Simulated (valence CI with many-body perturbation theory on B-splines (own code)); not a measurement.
**Energy levels of Ds29+**

Calculated by valence CI with perturbative core correlation (CI+MBPT): three valence electrons over a frozen Dirac-Fock core [Xe] 4f14 5d10, radial functions for each j: 8 s, 8 p, 9 d, 9 f, 6 g, 3 h, 2 i, with the one-electron correlation potential Σ1 (screened to all orders), the two-electron term Σ2, the three-electron term Σ3, Breit, model QED; selected single and double excitations, second order for the rest, scaled by the run's own slope (own B-spline code, finite nucleus).

No measured spectrum was set against this ion. As an estimate, large intervals hold to a few tenths of a per cent, small ones and those within an open d or f shell to about a per cent. Core correlation moves these levels by up to 11000 cm⁻¹, and in measured spectra 5 to 20 % of such shifts remained as error; rates that hang on mixing are uncertain with them. The start configuration was taken from a lighter ion of the sequence.

Levels 46 to 61 of 61, with energies above the lowest level, (5f5/2^3) J=9/2. "Leading %" is the weight of the configuration and term that name the level; weights of strongly mixed levels are sums over their largest components and can fall short. In the jj column 3d3/2^4 stands for four electrons in 3d with j = 3/2. Lifetimes count E1, E2, E3, M1 and M2 decay at the calculated energies, and are blank where another channel may lead or the interval is too uncertain; long ones can be off by a factor of two.

```
No.  Configuration  Term     J  E (cm⁻¹)  Leading %  Lifetime      g             Leading jj
 46          5f²6s    ²I  11/2    172290         67   6.85 μs  0.976  5f5/2 5f7/2 6s (96 %)
 47            5f³   ²F°   7/2    179210         37   77.2 μs  1.099   5f5/2 5f7/2^2 (68 %)
 48          5f6s²   ²F°   5/2    179690         60   76.4 μs  0.932      5f5/2 6s^2 (60 %)
 49          5f²6s    ²P   3/2    179830         39   1.25 μs  1.279  5f5/2 5f7/2 6s (93 %)
 50            5f³   ²G°   9/2    183460         77   87.6 μs  1.097   5f5/2 5f7/2^2 (78 %)
 51          5f²6s    ²P   1/2    189230         77   1.26 μs  1.111  5f5/2 5f7/2 6s (96 %)
 52            5f³   ²F°   7/2    191510         58   3.89 μs  1.080   5f5/2 5f7/2^2 (86 %)
 53            5f³   ²K°  15/2    191920         53    118 μs  1.087         5f7/2^3 (90 %)
 54            5f³   ²G°   9/2    203600         53   37.2 μs  1.102         5f7/2^3 (82 %)
 55          5f²6s    ⁴F   9/2    207340         51   7.12 μs  1.214      5f7/2^2 6s (99 %)
 56          5f²6s    ²I  13/2    207500         52   5.14 μs  1.148      5f7/2^2 6s (83 %)
 57            5f³   ²H°  11/2    211680         53   45.0 μs  1.116         5f7/2^3 (94 %)
 58            5f³   ²D°   3/2    212020         45   64.2 μs  1.097         5f7/2^3 (98 %)
 59          5f²6s    ²H  11/2    218100         56   2.11 μs  1.039      5f7/2^2 6s (94 %)
 60            5f³   ²D°   5/2    218140         48   16.5 μs  1.068         5f7/2^3 (50 %)
 61          5f²6s    ²F   7/2    218170         58   2.57 μs  1.061      5f7/2^2 6s (98 %)
```

Time and hardware: the run behind this took 3.1 min (wall time) on one thread of Intel Xeon at 2.3 GHz. The host was shared with other jobs.
